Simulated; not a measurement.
Exchange energies: the exact (Fock) value of the Kohn-Sham orbitals and density-functional approximations, as 100 (|E| - |E exact|)/|E exact|, negative where the magnitude is too small. Species: Ag18+ [Ar] 3d10 4s1; Cf57+ [Kr] 4d5; Bi5+ [Xe] 4f14 5d10; Be3+ 1s1. All-electron calculation, non-relativistic Kohn-Sham, exchange-only B88, spin-polarised, spherical densities, point nucleus. Program: a radial shooting solver on a logarithmic mesh with Libxc functionals. Every spin shell is full or empty, so the densities are truly spherical. Functionals are evaluated on that one density, not self-consistently.

exact (hartree): Ag18+ -129.078; Cf57+ -352.438; Bi5+ -364.801; Be3+ -1.24519
LDA: Ag18+ -5.50; Cf57+ -4.47; Bi5+ -3.79; Be3+ -14.18
B88: Ag18+ -0.08; Cf57+ +0.07; Bi5+ +0.02; Be3+ -0.78
PBE: Ag18+ -0.57; Cf57+ -0.39; Bi5+ -0.38; Be3+ -1.99
PBEsol: Ag18+ -2.57; Cf57+ -2.07; Bi5+ -1.81; Be3+ -6.26
revPBE: Ag18+ -0.36; Cf57+ -0.23; Bi5+ -0.30; Be3+ -0.53
RPBE: Ag18+ -0.29; Cf57+ -0.19; Bi5+ -0.26; Be3+ -0.31
OPTX: Ag18+ +1.01; Cf57+ +1.64; Bi5+ +1.91; Be3+ -0.54
WC: Ag18+ -1.10; Cf57+ -0.77; Bi5+ -0.66; Be3+ -3.96
SOGGA: Ag18+ -2.60; Cf57+ -2.08; Bi5+ -1.82; Be3+ -6.48
EV93: Ag18+ -0.11; Cf57+ -0.27; Bi5+ -0.55; Be3+ +3.82
TPSS: Ag18+ -0.32; Cf57+ -0.37; Bi5+ -0.47; Be3+ +0.05
SCAN: Ag18+ +0.13; Cf57+ +0.05; Bi5+ +0.03; Be3+ +0.05
r2SCAN: Ag18+ -0.16; Cf57+ -0.19; Bi5+ -0.21; Be3+ +0.05
TASK: Ag18+ -2.23; Cf57+ -1.98; Bi5+ -1.79; Be3+ +0.05

Run times: 4 timed runs behind this took 0.03 to 0.18 s of wall time each, on one thread (processor not recorded).
